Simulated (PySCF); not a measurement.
# Vertical ionisation from total energies

System: CH$_{3}$Cl$_{3}$Si (SMILES C[Si](Cl)(Cl)Cl), singlet, geometry from GFN2-xTB. Level: MP2/6-31G* in PySCF. Sums are taken with unrounded values, so a last digit can differ.

Total energies at one geometry, open shells unrestricted:

```tsv
state	E (Eh)
charge +0, multiplicity 1	-1707.76107
charge +1, multiplicity 2	-1707.33558
charge +0, multiplicity 3	-1707.42497
```

Work out the vertical ionisation energy, the singlet-triplet gap.

IP = E(+1) - E(0) = 0.42549 Eh × 27.2114 eV/Eh = 11.58 eV. The triplet lies 0.33610 Eh = 9.15 eV above the singlet. All are values of this method in this basis, for the states on which the SCF converged; none is measured.
